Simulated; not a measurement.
Reactions of `[SiH3][N]1[CH2][AlH]1`.

Gas-phase electronic energies from the program, PBE0-D4/def2-TZVP geometries. CCSD(T)/CBS adds triple-zeta CCSD(T) − MP2 to the extrapolated MP2 energy (def2 sets, frozen cores). This one scheme is used for every species. DFT in def2-TZVPP. Each species was taken in one conformer, which may not be the lowest.

```tsv
reaction	r2SCAN-D4 (kJ/mol)	PBE-D4 (kJ/mol)	CCSD(T)/CBS(def2) (kJ/mol)
`[SiH3][N]1[CH2][AlH]1` + `CC(C)S` → `CC(C)S[SiH3]` + `[CH2]1[NH][AlH]1`	12	5	15
`[SiH3][N]1[CH2][AlH]1` + `CCS` → `CCS[SiH3]` + `[CH2]1[NH][AlH]1`	12	6	15
`[SiH3][N]1[CH2][AlH]1` + `SC1CO1` → `[SiH3]SC1CO1` + `[CH2]1[NH][AlH]1`	9	2	12
`[SiH3][N]1[CH2][AlH]1` + `[SiH3]C1=CN1` → `[SiH3]C1=CN1[SiH3]` + `[CH2]1[NH][AlH]1`	43	39	45
`[SiH3][N]1[CH2][AlH]1` + `NCBCl` → `[SiH3]NCBCl` + `[CH2]1[NH][AlH]1`	36	34	34
`[SiH3][N]1[CH2][AlH]1` + `C[SiH](F)[SiH3]` → `C[Si](F)([SiH3])[SiH3]` + `[CH2]1[NH][AlH]1`	66	50	73
```

Largest T1 diagnostic: 0.015, for `[CH2]1[NH][AlH]1`.

Wall-clock times of runs on species here: PBE0-D4/def2-TZVP vibrational analysis (9 runs), 42 s to 6.6 min each. They ran on 2 to 4 threads of various Arm Neoverse and Intel Xeon processors (where recorded). Some shared hosts; development build.
